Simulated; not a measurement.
Values are calculated unless marked as measured or tabulated.
Species: neutral copernicium. Configuration: [Hg] 5f14 6p5 6d10 7s2 7p1 (a chosen configuration; the ground configuration is not known).

Level of theory: scalar-relativistic Kohn-Sham, exchange-only B88, spin-polarised, spherical densities, finite nucleus; open shells are filled with parallel spins first (spin-orbit coupling, left out, can overturn this in heavy ions); Fermi nuclear charge, rms radius 6.07 fm (estimated from 0.836 A^(1/3) + 0.57 fm) (a radial shooting solver on a logarithmic mesh with Libxc functionals).

Energy parts (hartree):
| part | energy |
|---|---|
| total | -46902.1907 |
| kinetic | 62071.7067 |
| electron-nucleus | -124983.9365 |
| Hartree | 16687.6071 |
| exchange | -677.5680 |

Orbitals (lengths in bohr, moments of r in powers of bohr; r(90%) holds 90 % of the orbital's charge):
\begin{tabular}{lrrrrr}
orbital & occ. & eigenvalue (hartree) & r(90%) & <r^4> & <r> \\ \hline
1s up & 1 & -7062.014 & 0.0187 & 6.222e-08 & 0.009809 \\
1s down & 1 & -7062.011 & 0.0187 & 6.222e-08 & 0.009809 \\
2s up & 1 & -1437.592 & 0.0652 & 7.571e-06 & 0.04119 \\
2s down & 1 & -1437.590 & 0.0652 & 7.571e-06 & 0.04119 \\
2p up & 3 & -1080.329 & 0.0684 & 9.211e-06 & 0.04155 \\
2p down & 3 & -1080.326 & 0.0684 & 9.211e-06 & 0.04155 \\
3s up & 1 & -385.1825 & 0.159 & 0.0002699 & 0.1076 \\
3s down & 1 & -385.1804 & 0.159 & 0.0002699 & 0.1076 \\
3p up & 3 & -289.8759 & 0.176 & 0.0004014 & 0.1173 \\
3p down & 3 & -289.8739 & 0.176 & 0.0004014 & 0.1173 \\
3d up & 5 & -231.9410 & 0.167 & 0.0003245 & 0.1083 \\
3d down & 5 & -231.9390 & 0.167 & 0.0003245 & 0.1083 \\
4s up & 1 & -109.9212 & 0.328 & 0.005038 & 0.2295 \\
4s down & 1 & -109.9180 & 0.328 & 0.005038 & 0.2295 \\
4p up & 3 & -79.08681 & 0.371 & 0.008209 & 0.2577 \\
4p down & 3 & -79.08360 & 0.371 & 0.008208 & 0.2577 \\
4d up & 5 & -57.04899 & 0.392 & 0.01000 & 0.2662 \\
4d down & 5 & -57.04557 & 0.392 & 0.009999 & 0.2662 \\
4f up & 7 & -36.58503 & 0.384 & 0.009097 & 0.2527 \\
4f down & 7 & -36.58179 & 0.384 & 0.009095 & 0.2527 \\
5s up & 1 & -28.48881 & 0.637 & 0.07291 & 0.4530 \\
5s down & 1 & -28.48221 & 0.637 & 0.07291 & 0.4530 \\
5p up & 3 & -18.23045 & 0.742 & 0.1338 & 0.5245 \\
5p down & 3 & -18.22443 & 0.742 & 0.1337 & 0.5245 \\
5d up & 5 & -10.21590 & 0.852 & 0.2300 & 0.5920 \\
5d down & 5 & -10.20809 & 0.851 & 0.2294 & 0.5917 \\
5f up & 7 & -2.88983 & 1.07 & 0.5658 & 0.7081 \\
5f down & 7 & -2.87565 & 1.06 & 0.5621 & 0.7070 \\
6s up & 1 & -5.20578 & 1.30 & 1.267 & 0.9248 \\
6s down & 1 & -5.17634 & 1.30 & 1.266 & 0.9242 \\
6p up & 3 & -2.44397 & 1.65 & 3.244 & 1.156 \\
6p down & 2 & -2.41098 & 1.65 & 3.267 & 1.158 \\
6d up & 5 & -0.43550 & 2.52 & 18.43 & 1.669 \\
6d down & 5 & -0.41140 & 2.52 & 18.32 & 1.672 \\
7s up & 1 & -0.42457 & 3.47 & 63.56 & 2.366 \\
7s down & 1 & -0.40604 & 3.42 & 60.09 & 2.343 \\
7p up & 1 & -0.07429 & 6.73 & 902.0 & 4.290 \\
\end{tabular}

The highest occupied level is 7p up at -2.021 eV. The electron density at the nucleus is 4.056e+07 e/bohr^3 (large components only).

Timing: the calculation behind this needed 0.51 s of wall time on one thread (processor not recorded).
